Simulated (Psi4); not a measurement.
Intended: HOSi (SMILES O=[SiH]), doublet, geometry from GFN2-xTB, MP2/def2-SV(P) (Psi4).

Psi4 was given this input:
```
memory 2 GB

molecule {
0 2
O 
Si 1 1.509347
H  2 1.459415 1 127.245508
}

set basis def2-sv(p)
set reference uhf
set docc [12, 1]

energy('mp2')
print_variables()
```

Output, abridged:

```
    SCF Algorithm Type (re)set to DF.

   => Loading Basis Set <=

    Name: DEF2-SV(P)
    Role: ORBITAL
    Keyword: BASIS

Traceback (most recent call last):
  File "psi4", line 375, in <module>
  File "<string>", line 25, in <module>
  File "site-packages/psi4/driver/driver.py", line 533, in energy
  File "site-packages/psi4/driver/procrouting/proc.py", line 167, in select_mp2
  File "site-packages/psi4/driver/procrouting/proc.py", line 4366, in run_dfmp2
  File "site-packages/psi4/driver/procrouting/proc.py", line 1939, in scf_helper
  File "site-packages/psi4/driver/procrouting/proc.py", line 1442, in scf_wavefunction_factory

RuntimeError:
Fatal Error: Got 13 alpha electrons, expected 12.
DOCC and SOCC must specify the occupation of all electrons or none.
The most recent 5 function calls were:

psi::PsiException::PsiException(std::__cxx11::basic_string<char, std::char_traits<char>, std::allocator<char> >, char const*, int)

Printing out the relevant lines from the Psithon --> Python processed input file:
    """)
    core.IO.set_default_namespace("")
    core.set_global_option("BASIS", "def2-sv(p)")
    core.set_global_option("REFERENCE", "uhf")
    core.set_global_option("DOCC", [12, 1])
--> energy('mp2')
    print_variables()

!----------------------------------------------------------------------------------!
!                                                                                  !
! Fatal Error: Got 13 alpha electrons, expected 12.                                !
! DOCC and SOCC must specify the occupation of all electrons or none.              !
! The most recent 5 function calls were:                                           !
! psi::PsiException::PsiException(std::__cxx11::basic_string<char,                 !
!     std::char_traits<char>, std::allocator<char> >, char const*, int)            !
!                                                                                  !
!----------------------------------------------------------------------------------!
```

Question: Diagnose this run.

Answer: docc doesn't fit the electrons and irreps. The program stops before any SCF cycle: `Fatal Error: Got 13 alpha electrons, expected 12.`. Mend: drop docc.
```diff
 set reference uhf
-set docc [12, 1]
```
The mended run converges to -364.43169 Eh.
